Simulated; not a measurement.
Reactions of `CSC[SeH]`.

Program: an electronic-structure code. Geometries: PBE0-D4/def2-TZVP. ΔE: electronic, gas phase. CCSD(T)/CBS is the MP2 limit (def2-TZVPP, def2-QZVPP) plus CCSD(T) − MP2 in def2-TZVPP, frozen cores. This one scheme is used for every species. DFT in def2-TZVPP. Open shells (•) are unrestricted, without spin–orbit coupling. def2 core potentials past Kr. For Ge, Hf, Se outer-core shells are correlated without core-valence functions, which leaves a few kJ/mol of doubt a bond. Scalar relativity is left out up to krypton. Each species was taken in one conformer, which may not be the lowest.

| reaction | ωB97X-V (kcal/mol) | HF/CBS(def2) (kcal/mol) | B2PLYP (kcal/mol) | CCSD(T)/CBS(def2) (kcal/mol) |
| --- | --- | --- | --- | --- |
| `CSC[SeH]` + `[Cl][GeH3]` → `[Cl][GeH2][SeH]` + `CSC` | -23.4 | -26.3 | -23.9 | -23.2 |
| `CSC[SeH]` + `[F][Hf]([Cl])([Cl])[Cl]` → `[Cl][Hf]([Cl])([Cl])[SeH]` + `CSCF` | 28.4 | 25.9 | 27.6 | 27.6 |
| `CSC[SeH]` + CH₃OH → `COC[SeH]` + CH₃SH | 5.4 | 4.0 | 5.5 | 7.2 |
| `CSC[SeH]` → `[CH2]SC`• + `[SeH]`• | 61.4 | 31.8 | 58.1 | 64.4 |
| `CSC[SeH]` + H₂ → `CSC` + H₂Se | -15.8 | -22.6 | -16.1 | -14.3 |
| `CSC[SeH]` + `C=CF` → `C=C(F)[SeH]` + `CSC` | -0.1 | 0.4 | 0.0 | 1.1 |
| `CSC[SeH]` + `N=CO` → `N=COC[SeH]` + CH₃SH | 13.6 | 11.6 | 13.7 | 14.9 |
| `CSC[SeH]` + `O[SiH](O)F` → `O[Si](O)(F)[SeH]` + `CSC` | -24.1 | -25.0 | -23.2 | -23.6 |
| `CSC[SeH]` + CH₄ → `CCSC` + H₂Se | 0.2 | -1.8 | 1.3 | 1.2 |
| `CSC[SeH]` + `CO[SiH3]` → `CO[SiH2][SeH]` + `CSC` | -25.9 | -27.7 | -25.7 | -26.0 |

Largest T1 diagnostic: 0.018, for `[CH2]SC`•.

Wall-clock times of runs on species here (2 to 12 atoms): PBE0-D4/def2-TZVPP single point (24 runs), 0.05 to 6 s each; PBE0-D4/def2-TZVP vibrational analysis (21 runs), 0.15 s to 2.8 min each. They ran on 2 to 4 threads of various AMD EPYC, Arm Neoverse and Intel Xeon processors (where recorded). Some hosts were shared with other jobs. The program was a development build.
